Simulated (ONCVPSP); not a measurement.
phosphorus: ONCV pseudisation with PBE, scalar-relativistic reference atom.

ONCVPSP 4.0.1 was run on this input:

```
# ATOM AND REFERENCE CONFIGURATION
# atsym  z   nc   nv     iexc    psfile
  P 15.00    3    2        4      upf
#
#   n    l    f
    1    0    2.00
    2    0    2.00
    2    1    6.00
    3    0    2.00
    3    1    2.50
#
# PSEUDOPOTENTIAL AND OPTIMIZATION
# lmax
    2
#
#   l,   rc,      ep,       ncon, nbas, qcut
    0    1.65    0.00    3    6    4.00
    1    1.65    0.00    4    8    5.80
    2    1.70    0.17    4    7    6.60
#
# LOCAL POTENTIAL
# lloc, lpopt,  rc(5),   dvloc0
    4    5    1.05    0.00
#
# VANDERBILT-KLEINMAN-BYLANDER PROJECTORs
# l, nproj, debl
    0    3    1.40
    1    2    2.50
    2    2    2.80
#
# MODEL CORE CHARGE
# icmod, fcfact, rcfact
    4    0.45    0.00
#
# LOG DERIVATIVE ANALYSIS
# epsh1, epsh2, depsh
   -2.00    5.00    0.02
#
# OUTPUT GRID
# rlmax, drl
    6.00    0.01
#
# TEST CONFIGURATIONS
# ncnf
    4
# nvcnf
#   n    l    f
    2
    3    0    2.00
    3    1    3.00
#
    2
    3    0    2.00
    3    1    2.00
#
    2
    3    0    2.00
    3    1    1.00
#
    2
    3    0    1.00
    3    1    3.00
#
```

Command:

```bash
oncvpsp.x < P.dat > P.out
```

Resulting log (shortened: citation, most of the input echo, consistency checks and plot data are left out):

```
ONCVPSP  (Optimized Norm-Conservinng Vanderbilt PSeudopotential)
scalar-relativistic version 4.0.1

#   n    l    f        energy (Ha)
    1    0    2.00    -7.6778766E+01
    2    0    2.00    -6.5780058E+00
    2    1    6.00    -4.7592811E+00
    3    0    2.00    -6.7726367E-01
    3    1    2.50    -3.5518017E-01

Reference configufation results
  iterations    24
  all-electron total energy (Ha)   -3.41763421D+02

Begin loop to  construct optimized pseudo wave functions
and semi-local pseudopoentials for all angular momenta

   Wellstate for l =  0  n =  4
     eigenvalue =   0.7227
     asymptotic potential =   1.2227
     half-point radius =  3.0479

   Wellstate for l =  0  n =  5
     eigenvalue =   2.1227
     asymptotic potential =   2.6227
     half-point radius =  3.4325

Calculating optimized projector #   1

 for l=   0

    Fraction of norm inside rc  0.432128
    Optimizing pswf for qcut=   3.99 a_B^-1,  ecut=   7.95 Ha
    Residual kinetic energy error=  1.91D-03 Ha

    Energy error per electron        Cutoff
         Ha          eV             Ha
         0.01000     0.27211        5.74
         0.00100     0.02721       10.05
         0.00010     0.00272       32.45
         0.00001     0.00027       66.78

Calculating optimized projector #   2

 for l=   0

    Fraction of norm inside rc  0.179034
    Optimizing pswf for qcut=   3.99 a_B^-1,  ecut=   7.95 Ha
    Residual kinetic energy error=  3.53D-03 Ha

    Energy error per electron        Cutoff
         Ha          eV             Ha
         0.01000     0.27211        6.71
         0.00100     0.02721        9.85
         0.00010     0.00272       29.84
         0.00001     0.00027       60.89

Calculating optimized projector #   3

 for l=   0

    Fraction of norm inside rc  0.095175
    Optimizing pswf for qcut=   3.99 a_B^-1,  ecut=   7.95 Ha
    Residual kinetic energy error=  1.14D-02 Ha

    Energy error per electron        Cutoff
         Ha          eV             Ha
         0.01000     0.27211        8.12
         0.00100     0.02721       16.54
         0.00010     0.00272       40.02
         0.00001     0.00027       62.90

   Wellstate for l =  1  n =  5
     eigenvalue =   2.1448
     asymptotic potential =   2.6448
     half-point radius =  3.6188

Calculating optimized projector #   1

 for l=   1

    Fraction of norm inside rc  0.286458
    Optimizing pswf for qcut=   5.80 a_B^-1,  ecut=  16.85 Ha
    Residual kinetic energy error=  3.22D-06 Ha

    Energy error per electron        Cutoff
         Ha          eV             Ha
         0.01000     0.27211        3.09
         0.00100     0.02721        6.06
         0.00010     0.00272       12.45
         0.00001     0.00027       15.58

Calculating optimized projector #   2

 for l=   1

    Fraction of norm inside rc  0.110455
    Optimizing pswf for qcut=   5.80 a_B^-1,  ecut=  16.85 Ha
    Residual kinetic energy error=  1.59D-04 Ha

    Energy error per electron        Cutoff
         Ha          eV             Ha
         0.01000     0.27211        5.39
         0.00100     0.02721        9.96
         0.00010     0.00272       37.45
         0.00001     0.00027       95.51

   Wellstate for l =  2  n =  3
     eigenvalue =   0.1700
     asymptotic potential =   0.6700
     half-point radius =  3.5054

   Wellstate for l =  2  n =  5
     eigenvalue =   2.9700
     asymptotic potential =   3.4700
     half-point radius =  3.2809

Calculating optimized projector #   1

 for l=   2

    Fraction of norm inside rc  0.250550
    Optimizing pswf for qcut=   6.59 a_B^-1,  ecut=  21.71 Ha
    Residual kinetic energy error=  9.77D-05 Ha

    Energy error per electron        Cutoff
         Ha          eV             Ha
         0.01000     0.27211       11.37
         0.00100     0.02721       16.90
         0.00010     0.00272       22.18
         0.00001     0.00027       53.69

Calculating optimized projector #   2

 for l=   2

    Fraction of norm inside rc  0.146501
    Optimizing pswf for qcut=   6.59 a_B^-1,  ecut=  21.71 Ha
    Residual kinetic energy error=  3.74D-03 Ha

    Energy error per electron        Cutoff
         Ha          eV             Ha
         0.01000     0.27211       19.16
         0.00100     0.02721       27.59
         0.00010     0.00272       68.77
         0.00001     0.00027       80.30

Construct Vanderbilt / Kleinmman-Bylander projectors

B matrix Hermiticity error, ll=   0
   1   2    8.1816E-05
   1   3   -1.4593E-04
   2   3    6.4108E-05

  Orthonormal projector coefficients  1.3400E+01  5.4309E+00  9.3230E-01

B matrix Hermiticity error, ll=   1
   1   2   -1.0635E-04

  Orthonormal projector coefficients  4.1380E+00  5.0480E-01

B matrix Hermiticity error, ll=   2
   1   2   -7.5647E-05

  Orthonormal projector coefficients -2.8928E+00 -1.1298E+00

Model core correction analysis
  based on d2Exc/dn_idn_j

d2excae - all-electron derivatives

   -3.840714D-02   -3.184812D-02
   -3.184860D-02   -3.033215D-02

d2excps - pseudofunction derivatives with no core correction

   -4.099348D-02   -3.333535D-02
   -3.333753D-02   -3.126540D-02

rms 2nd derivative error    1.731245E-03

rmatch, rhocmatch    1.0471    1.1509

Coarse scan for minimum error
  matrix elements: rms 2nd-derivative errors (mHa)
  column index : amplitude prefactor to rhocmatch
  row index : scale prefactor to rmatch

         1.500  2.000  2.500  3.000  3.500  4.000  4.500  5.000  5.500  6.000

  1.0    1.261  1.250  1.261  1.281  1.304  1.325  1.344  1.361  1.374  1.386
  1.1    1.013  0.951  0.929  0.928  0.935  0.946  0.958  0.970  0.980  0.988
  1.2    0.728  0.609  0.547  0.517  0.504  0.498  0.496  0.496  0.495  0.494
  1.3    0.411  0.246  0.186  0.195  0.229  0.267  0.304  0.339  0.374  0.408
  1.4    0.120  0.282  0.467  0.613  0.733  0.836  0.930  1.018  1.103  1.186
  1.5    0.391  0.751  1.027  1.250  1.441  1.613  1.772  1.922  2.066  2.205
  1.6    0.835  1.303  1.677  1.991  2.269  2.522  2.758  2.981  3.195  3.400
  1.7    1.337  1.926  2.411  2.830  3.205  3.549  3.871  4.174  4.463  4.739
  1.8    1.894  2.616  3.224  3.757  4.237  4.678  5.089  5.475  5.841  6.188
  1.9    2.503  3.370  4.109  4.760  5.348  5.888  6.388  6.856  7.296  7.712

Nelder-Mead iteration
 converged in  22 steps
amplitude prefactor, scale prefactor
    0.9330    1.5620

Optimized Teter model core charge

d2excps - pseudofunction derivatives with core correction

   -3.832571D-02   -3.194194D-02
   -3.194294D-02   -3.041760D-02

rms 2nd derivative error    8.892918E-05

Pseudoatom total energy   -6.294615

Diagnostic tests using Vanderbilt-Kleinman-Bylander pseudopotentials
  1 or more projectors used as specified by nproj input data

   l    rcore       rmatch      e in        delta e   norm test  slope test

   0   1.6596935   1.7100854  -0.6772637   0.0000377   1.0000387   1.0004234
   0   1.6596935   1.7100854   0.7227363   0.0000645   1.0001709   1.0001709
   0   1.6596935   1.7100854   2.1227363  -0.0000074   1.0002121   1.0002121

   1   1.6596935   1.7100854  -0.3551802   0.0000004   1.0000241   0.9999929
   1   1.6596935   1.7100854   2.1448198   0.0000010   1.0001884   1.0001884

   2   1.7100854   1.7620073   0.1700000   0.0000068   1.0000315   1.0000315
   2   1.7100854   1.7620073   2.9700000   0.0000188   1.0001573   1.0001573

 Testing for bound ghosts
   n   l    E NL Schr. Eq   E Basis Diag.   E Cutoff

   1   0       -0.677226       -0.674100     67.84

   2   1       -0.355180       -0.340949    109.17

 Testing for highly-localized positive-energy ghosts
       l    <radius>/rc     E Basis Diag.   E Cutoff

       0        0.495968        6.632302     67.84  WARNING - GHOST(+)

Test configuration 0

   n   l     f        eae           eps        diff
   1   0  2.0000  -76.77876559
   2   0  2.0000   -6.57800579
   2   1  6.0000   -4.75928111
   3   0  2.0000   -0.67726367   -0.67722600    3.77D-05
   3   1  2.5000   -0.35518017   -0.35517979    3.81D-07

    Total energies and differences
      AE_ref= -3.41763421D+02  AE_tst= -3.41763421D+02  dif=  0.00D+00
      PS_ref= -6.29461509D+00  PS_tst= -6.29461509D+00  dif=  0.00D+00
      PSP excitation error=  0.00D+00

Test configuration 1

   n   l     f        eae           eps        diff
   1   0  2.0000  -76.59189075
   2   0  2.0000   -6.39406272
   2   1  6.0000   -4.57504848
   3   0  2.0000   -0.51336413   -0.51332066    4.35D-05
   3   1  3.0000   -0.20237180   -0.20237521   -3.41D-06

    Total energies and differences
      AE_ref= -3.41763421D+02  AE_tst= -3.41902143D+02  dif= -1.39D-01
      PS_ref= -6.29461509D+00  PS_tst= -6.43334688D+00  dif= -1.39D-01
      PSP excitation error=  1.01D-05

Test configuration 2

   n   l     f        eae           eps        diff
   1   0  2.0000  -76.99054902
   2   0  2.0000   -6.78485345
   2   1  6.0000   -4.96658816
   3   0  2.0000   -0.85579034   -0.85575381    3.65D-05
   3   1  2.0000   -0.52239719   -0.52236234    3.48D-05

    Total energies and differences
      AE_ref= -3.41763421D+02  AE_tst= -3.41544589D+02  dif=  2.19D-01
      PS_ref= -6.29461509D+00  PS_tst= -6.07577764D+00  dif=  2.19D-01
      PSP excitation error= -5.47D-06

Test configuration 3

   n   l     f        eae           eps        diff
   1   0  2.0000  -77.48150135
   2   0  2.0000   -7.25895834
   2   1  6.0000   -5.44219278
   3   0  2.0000   -1.24787342   -1.24777548    9.79D-05
   3   1  1.0000   -0.89209700   -0.89181207    2.85D-04

    Total energies and differences
      AE_ref= -3.41763421D+02  AE_tst= -3.40840950D+02  dif=  9.22D-01
      PS_ref= -6.29461509D+00  PS_tst= -5.37223462D+00  dif=  9.22D-01
      PSP excitation error=  9.10D-05

Test configuration 4

   n   l     f        eae           eps        diff
   1   0  2.0000  -77.04632613
   2   0  2.0000   -6.83943225
   2   1  6.0000   -5.02065518
   3   0  1.0000   -0.88118621   -0.88168081   -4.95D-04
   3   1  3.0000   -0.54429044   -0.54438760   -9.72D-05

    Total energies and differences
      AE_ref= -3.41763421D+02  AE_tst= -3.41209421D+02  dif=  5.54D-01
      PS_ref= -6.29461509D+00  PS_tst= -5.74040634D+00  dif=  5.54D-01
      PSP excitation error= -2.09D-04
```

The run took about 6.5 s on one core of a shared server CPU.
